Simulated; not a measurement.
Nudged elastic band run: BrGaH4O2

Input file:

```yaml
crystal:
  periodic: [false, false, false]
  atoms:
    - { symbol: Ga, position_ang: [-0.277493, -0.634639, 0.225411] }
    - { symbol: Br, position_ang: [1.771281, -1.670396, -0.006516] }
    - { symbol: O, position_ang: [-1.462614, -0.606181, -1.09745] }
    - { symbol: O, position_ang: [-0.77472, 0.115936, 1.756643] }
    - { symbol: H, position_ang: [1.331061, 1.700567, -0.748643] }
    - { symbol: H, position_ang: [0.68472, 2.099126, -0.686057] }
    - { symbol: H, position_ang: [-1.161028, -1.053167, -1.899496] }
    - { symbol: H, position_ang: [-0.111305, 0.048853, 2.456208] }
basis:
  gaussian: { orbitals: def2-SVP }
hamiltonian:
  xc: b3lyp
neb:
  order_check: false
  images: 7
  f_tol: 0.05
  max_iterations: 53
  final_atoms:
    - { symbol: Ga, position_ang: [-0.73650359, 0.23167902, 0.11799449] }
    - { symbol: Br, position_ang: [2.4194059, -0.72850629, -0.39712594] }
    - { symbol: O, position_ang: [-1.48890149, -0.99617637, -0.9454481] }
    - { symbol: O, position_ang: [-0.82111446, -0.29704831, 1.82607009] }
    - { symbol: H, position_ang: [2.83506703, 0.57184364, -0.82271363] }
    - { symbol: H, position_ang: [-0.25971474, 1.64512998, -0.35366405] }
    - { symbol: H, position_ang: [-1.49813923, -0.75986527, -1.88120065] }
    - { symbol: H, position_ang: [-0.45019742, 0.3330426, 2.4561878] }
  initial_path:
    images:
      - { positions_ang: [[-0.277493, -0.634639, 0.225411], [1.771281, -1.670396, -0.006516], [-1.462614, -0.606181, -1.09745], [-0.77472, 0.115936, 1.756643], [1.331061, 1.700567, -0.748643], [0.68472, 2.099126, -0.686057], [-1.161028, -1.053167, -1.899496], [-0.111305, 0.048853, 2.456208]] }
      - { positions_ang: [[-0.32240388, -0.50970555, 0.19820085], [1.88694326, -1.47730631, -0.07202899], [-1.4892145, -0.6093136, -1.09987909], [-0.79112618, 0.10660847, 1.76418864], [1.3663272, 1.50727915, -0.69776088], [0.67471405, 1.9353804, -0.63864953], [-1.19870853, -1.03735127, -1.9121659], [-0.12662942, 0.08450771, 2.45819491]] }
      - { positions_ang: [[-0.36731476, -0.38477211, 0.1709907], [2.00260552, -1.28421662, -0.13754199], [-1.515815, -0.6124462, -1.10230818], [-0.80753237, 0.09728095, 1.77173428], [1.4015934, 1.31399129, -0.64687877], [0.6647081, 1.7716348, -0.59124205], [-1.23638906, -1.02153555, -1.92483581], [-0.14195383, 0.12016243, 2.46018181]] }
      - { positions_ang: [[-0.41222563, -0.25983866, 0.14378055], [2.11826778, -1.09112692, -0.20305498], [-1.5424155, -0.61557881, -1.10473727], [-0.82393855, 0.08795342, 1.77927992], [1.43685959, 1.12070344, -0.59599665], [0.65470215, 1.60788921, -0.54383458], [-1.27406959, -1.00571982, -1.93750571], [-0.15727825, 0.15581714, 2.46216872]] }
      - { positions_ang: [[-0.45713651, -0.13490522, 0.11657041], [2.23393004, -0.89803723, -0.26856797], [-1.569016, -0.61871141, -1.10716636], [-0.84034473, 0.0786259, 1.78682556], [1.47212579, 0.92741559, -0.54511454], [0.6446962, 1.44414361, -0.4964271], [-1.31175012, -0.98990409, -1.95017561], [-0.17260266, 0.19147186, 2.46415562]] }
      - { positions_ang: [[-0.52697828, -0.04325916, 0.11692643], [2.280299, -0.8556545, -0.30070746], [-1.54898737, -0.71307765, -1.06673679], [-0.83553716, -0.01529265, 1.79663669], [1.8128611, 0.8385226, -0.61451431], [0.41859346, 1.4943902, -0.46073634], [-1.3583474, -0.93239439, -1.93293187], [-0.24200135, 0.22686455, 2.46216367]] }
      - { positions_ang: [[-0.59682005, 0.0483869, 0.11728245], [2.32666797, -0.81327176, -0.33284696], [-1.52895875, -0.80744389, -1.02630723], [-0.8307296, -0.10921121, 1.80644782], [2.15359641, 0.74962961, -0.68391409], [0.19249073, 1.54463679, -0.42504558], [-1.40494467, -0.87488468, -1.91568813], [-0.31140004, 0.26225723, 2.46017171]] }
      - { positions_ang: [[-0.66666182, 0.14003296, 0.11763847], [2.37303693, -0.77088903, -0.36498645], [-1.50893012, -0.90181013, -0.98587767], [-0.82592203, -0.20312976, 1.81625896], [2.49433172, 0.66073662, -0.75331386], [-0.033612, 1.59488339, -0.38935482], [-1.45154195, -0.81737498, -1.89844439], [-0.38079873, 0.29764992, 2.45817976]] }
      - { positions_ang: [[-0.73650359, 0.23167902, 0.11799449], [2.4194059, -0.72850629, -0.39712594], [-1.48890149, -0.99617637, -0.9454481], [-0.82111446, -0.29704831, 1.82607009], [2.83506703, 0.57184364, -0.82271363], [-0.25971474, 1.64512998, -0.35366405], [-1.49813923, -0.75986527, -1.88120065], [-0.45019742, 0.3330426, 2.4561878]] }
```

Command:

```bash
$ dft run input.yaml --threads 2 --pin off --max-ram 3072MiB --backend cpu --events-out ev --progress --plain --runs-dir out
```

Output, in part (warnings, iteration lines, the closing report on the highest movable image, with atoms numbered from 0):

```
NEB end point (image 0): max|allowed force component| = 2.035e-2 eV/Å (the criterion of neb.relax_end_points is 1.000e-2)
NEB end point (image 8): max|allowed force component| = 2.567e-2 eV/Å (the criterion of neb.relax_end_points is 1.000e-2)
NEB iter   1: max|band force component| = 3.943e0 eV/Å  barrier→ = 2.5621 eV  barrier← = 1.6091 eV  Δτ_max = 0.2000 Å  (248 SCF iters)
NEB iter   2: max|band force component| = 1.522e0 eV/Å  barrier→ = 1.5551 eV  barrier← = 0.6021 eV  Δτ_max = 0.2000 Å  (215 SCF iters)
NEB iter   3: max|band force component| = 1.793e0 eV/Å  barrier→ = 1.6007 eV  barrier← = 0.6477 eV  Δτ_max = 0.1012 Å  (206 SCF iters)
NEB iter   4: max|band force component| = 9.116e-1 eV/Å  barrier→ = 1.5072 eV  barrier← = 0.5542 eV  Δτ_max = 0.0972 Å  (207 SCF iters)
NEB iter   5: max|band force component| = 4.316e-1 eV/Å  barrier→ = 1.5230 eV  barrier← = 0.5700 eV  CI = image 4  Δτ_max = 0.0834 Å  (193 SCF iters)
NEB iter   6: max|band force component| = 6.819e-1 eV/Å  barrier→ = 1.5354 eV  barrier← = 0.5824 eV  CI = image 4  Δτ_max = 0.0423 Å  (193 SCF iters)
NEB iter   7: max|band force component| = 1.607e-1 eV/Å  barrier→ = 1.5291 eV  barrier← = 0.5761 eV  CI = image 4  Δτ_max = 0.0648 Å  (187 SCF iters)
NEB iter   8: max|band force component| = 8.886e-2 eV/Å  barrier→ = 1.5243 eV  barrier← = 0.5713 eV  CI = image 4  Δτ_max = 0.0801 Å  (182 SCF iters)
NEB iter   9: max|band force component| = 4.425e-1 eV/Å  barrier→ = 1.5229 eV  barrier← = 0.5699 eV  CI = image 4  Δτ_max = 0.0396 Å  (187 SCF iters)
NEB iter  10: max|band force component| = 7.639e-2 eV/Å  barrier→ = 1.5221 eV  barrier← = 0.5692 eV  CI = image 4  Δτ_max = 0.0275 Å  (186 SCF iters)
NEB iter  11: max|band force component| = 8.785e-2 eV/Å  barrier→ = 1.5221 eV  barrier← = 0.5691 eV  CI = image 4  Δτ_max = 0.0123 Å  (175 SCF iters)
NEB iter  12: max|band force component| = 7.076e-2 eV/Å  barrier→ = 1.5221 eV  barrier← = 0.5691 eV  CI = image 4  Δτ_max = 0.0094 Å  (167 SCF iters)
NEB iter  13: max|band force component| = 1.684e-2 eV/Å  barrier→ = 1.5221 eV  barrier← = 0.5691 eV  CI = image 4  Δτ_max = 0.0000 Å  (354 SCF iters)
Total energy: -126568.08764740 eV, -4651.2914301110 hartree
Atom 0 at    -0.402855     0.017343     0.093872 Å, force    -0.001397    -0.000548     0.000876 eV/Å
Atom 1 at     2.158204    -0.816145    -0.328348 Å, force     0.000036     0.000365     0.000067 eV/Å
Atom 2 at    -1.511082    -0.735845    -1.074088 Å, force    -0.000569    -0.000230     0.003355 eV/Å
Atom 3 at    -0.813800    -0.014040     1.823002 Å, force    -0.001956    -0.000892    -0.002805 eV/Å
Atom 4 at     1.371648     0.654789    -0.495516 Å, force     0.000678    -0.000360    -0.000102 eV/Å
Atom 5 at     0.502609     1.354116    -0.453897 Å, force     0.000475     0.000676    -0.000560 eV/Å
Atom 6 at    -1.170270    -0.801159    -1.975162 Å, force     0.000718     0.000199    -0.002987 eV/Å
Atom 7 at    -0.134551     0.341041     2.410238 Å, force     0.002014     0.000791     0.002155 eV/Å
Dipole moment:     0.296751     0.387793    -0.163977 e Å
```

The forces met the threshold. A vibrational analysis at the climbing image gives one clearly imaginary mode, 873i cm⁻¹: a first-order saddle point. The orbitals stay closed-shell, which can raise the energy where a bond breaks towards radicals; this wasn't checked here.

Final band (atoms are numbered from 1 in the order of the input):

```
image  path coordinate (Å)  energy (eV)  Ga1–Br2 (Å)  H5–H6 (Å)  Ga1–H6 (Å)
    0                 0.00         0.00         2.31       0.76        3.04
    1                 0.50         0.02         2.31       0.76        2.66
    2                 1.00         0.17         2.34       0.77        2.34
    3                 1.50         0.78         2.47       0.82        1.98
    4                 2.00         1.52         2.73       1.12        1.70
    5                 2.50         1.19         3.07       1.63        1.59
    6                 3.00         1.03         3.32       2.12        1.57
    7                 3.50         0.97         3.33       2.66        1.57
    8                 4.00         0.95         3.34       3.31        1.56
```

The run took 4.2 min on 2 threads of Intel(R) Xeon(R) 6975P-C (Granite Rapids), on a shared host, peak memory 0.33 GiB.
